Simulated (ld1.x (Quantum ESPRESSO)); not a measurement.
## cerium (Ce): excitation energies, all-electron against RRKJ

```
Element                 : cerium (Ce)
Generator               : ld1.x (Quantum ESPRESSO) 7.5
Type                    : norm-conserving RRKJ (Kleinman–Bylander form)
Functional              : PBE
Relativity              : scalar-relativistic
Frozen core             : [Kr] 4d10 4f1
Valence charge          : 11
Reference configuration : 5s2 5p6 5d1 6s2 6p0
Partial waves           : 5p (bound): rc 2.50 bohr; 5d (bound): rc 2.85 bohr; 5s (bound): rc 1.55 bohr
Local potential         : the s channel
Core correction         : a·sin(br)/r model core inside 1.15 bohr
rho0                    : 0.01
```

Occupied shells without a wave of their own: 6s. They enter only through the test configuration that unscreens the potential, and ld1.x also counts them in the model core charge.

Energies are relative to the spin-unpolarised reference configuration 5s2 5p6 5d1 6s2 6p0; without spin polarisation the order of configurations can differ from experiment.

ld1.x takes every shell without a wave as core, so the model core holds the 6s electrons as well and exchange and correlation see them twice. This cancels in the reference configuration, but the file is broken for other ones, and its errors say nothing about a proper core correction.

```csv
valence configuration,charge,ΔE all-electron (eV),error AE − PS (meV)
5s2 5p6 5d1 6s1 6p0,+1,6.070,-186
5s2 5p6 5d1 6s0 6p0,+2,17.151,-697
5s2 5p6 5d0 6s0 6p0,+3,36.330,-1050
5s2 5p5 5d1 6s2 6p0,+1,27.860,-105
5s2 5p6 5d1 6s0 6p2,0,4.998,-140
5s2 5p6 5d2 6s1 6p0,0,0.893,-60
5s2 5p6 5d1.5 6s1.5 6p0,0,0.397,-27
```

The calculation behind this took 2.1 s of wall time on one thread (processor not recorded).
